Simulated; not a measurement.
An input meant for Cu(CO)(OH) (CHCuO2) (charge 0, singlet; with a point charge).

```yaml
crystal:
  periodic: [true, true, true]
  atoms:
    - {symbol: Cu, position_ang: [-0.045857, 0.121950, -0.140486]}
    - {symbol: C, position_ang: [-0.078184, 0.174885, 1.636730]}
    - {symbol: O, position_ang: [-0.092152, 0.191464, 2.763537]}
    - {symbol: O, position_ang: [-0.044959, 0.150724, -1.906394]}
    - {symbol: H, position_ang: [0.261162, -0.639024, -2.353376]}
basis:
  gaussian: {orbitals: def2-SVP, point_charges: [{charge: 0.50, position_ang: [4.462, -0.988, 0.126]}]}
hamiltonian: {xc: {name: revPBE}}
scf: {omitted_lower_state_checks: [starts]}
output: {forces: true}
```

```sh
$ dft run in.yaml --threads 4 --pin off --events-out ev --progress --plain --max-ram 3916MiB
```

It prints (some lines left out):

```
Error: YAML parse error: error: line 2 column 3: crystal: missing field `lattice` (a structure is typed as `lattice` and `atoms`, a molecule's as `atoms` in Å alone, or read from a run's directory, `checkpoint`)
 --> <input>:2:3
  |
1 | crystal:
2 |   periodic: [true, true, true]
  |   ^ crystal: missing field `lattice` (a structure is typed as `lattice` and `atoms`, a molecule's as `atoms` in Å alone, or read from a run's directory, `checkpoint`)
3 |   atoms:
4 |     - {symbol: Cu, position_ang: [-0.045857, 0.121950, -0.140486]}
  |
```

Problem. What is wrong with this run?

Solution. The species is marked periodic without a cell. The input was rejected before any iteration.

Time and hardware: the calculation behind this (5 atoms in its input) lasted 0.05 s of wall time on 4 threads of Intel Xeon at 2.5 GHz. The host was shared with other jobs. The program was a development build.
